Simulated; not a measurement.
Reactions of C2H10SiSn, SMILES `C[SiH](C)[SnH3]`.

Calculated with an electronic-structure code (gas phase, PBE0-D4/def2-TZVP geometries, no zero-point term in ΔE). CCSD(T)/CBS is the MP2 limit (def2-TZVPP, def2-QZVPP) plus CCSD(T) − MP2 in def2-TZVPP, frozen cores. This one scheme is used for every species. DFT in def2-TZVPP. def2 core potentials past Kr. For Ga, Sn, Te outer-core shells are correlated without core-valence functions, which leaves a few kJ/mol of doubt a bond. Scalar relativity is left out up to krypton. Each species was taken in one conformer, which may not be the lowest.

```json
{"reaction": "`C[SiH](C)[SnH3]` + `OCF` → `FC[O][SnH3]` + `C[SiH2]C`", "CCSD(T)/CBS(def2) (kcal/mol)": "0.6"}
{"reaction": "`C[SiH](C)[SnH3]` + `N[SiH2][TeH]` → `C[SiH2][SnH3]` + `C[SiH](N)[TeH]`", "CCSD(T)/CBS(def2) (kcal/mol)": "-1.3"}
{"reaction": "`C[SiH](C)[SnH3]` + `C=N` → `C=[N][SnH3]` + `C[SiH2]C`", "CCSD(T)/CBS(def2) (kcal/mol)": "?"}
{"reaction": "`C[SiH](C)[SnH3]` + `C=C[NH][GaH2]` → `C[SiH](C)[NH][GaH2]` + `C=[CH][SnH3]`", "CCSD(T)/CBS(def2) (kcal/mol)": "?"}
{"reaction": "`C[SiH](C)[SnH3]` + `N=C=O` → `O=C=[N][SnH3]` + `C[SiH2]C`", "CCSD(T)/CBS(def2) (kcal/mol)": "-5.1"}
{"reaction": "`C[SiH](C)[SnH3]` + `BC` → `B[CH2][SnH3]` + `C[SiH2]C`", "CCSD(T)/CBS(def2) (kcal/mol)": "2.5"}
{"reaction": "`C[SiH](C)[SnH3]` + `CB(N)O` → `CNB(C)O` + `C[SiH2][SnH3]`", "CCSD(T)/CBS(def2) (kcal/mol)": "19.9"}
{"reaction": "`C[SiH](C)[SnH3]` + `[NH2][GaH2]` → `C[SiH](C)[NH][GaH2]` + `[SnH4]`", "CCSD(T)/CBS(def2) (kcal/mol)": "?"}
{"reaction": "`C[SiH](C)[SnH3]` + `C[O][AlH][Cl]` → `C[SiH](C)[AlH][Cl]` + `C[O][SnH3]`", "CCSD(T)/CBS(def2) (kcal/mol)": "37.4"}
{"reaction": "`C[SiH](C)[SnH3]` + `O[SiH](O)F` → `CO[SiH](O)F` + `C[SiH2][SnH3]`", "CCSD(T)/CBS(def2) (kcal/mol)": "23.9"}
```

(1) Fill in the missing values. (Estimate.)

Largest T1 diagnostic: 0.018, for `N=C=O`.

Results:

(1) The calculation gave: `C[SiH](C)[SnH3]` + `C=N` → `C=[N][SnH3]` + `C[SiH2]C`: +8.7 kcal/mol; `C[SiH](C)[SnH3]` + `C=C[NH][GaH2]` → `C[SiH](C)[NH][GaH2]` + `C=[CH][SnH3]`: -12.9 kcal/mol; `C[SiH](C)[SnH3]` + `[NH2][GaH2]` → `C[SiH](C)[NH][GaH2]` + `[SnH4]`: -8.1 kcal/mol.

Wall-clock times of runs on species here (4 to 15 atoms): PBE0-D4/def2-TZVPP single point (25 runs), 0.45 to 6 s each on 2 to 4 threads, plus one NVIDIA H100 GPU for 2 of the runs; PBE0-D4/def2-TZVP vibrational analysis (21 runs), 11 s to 4.5 min each on 2 to 4 threads, plus one NVIDIA H100 GPU for one of the runs. They ran on various AMD EPYC, Arm Neoverse and Intel Xeon processors (where recorded). Some hosts and some GPUs were shared, and the program was a development build.
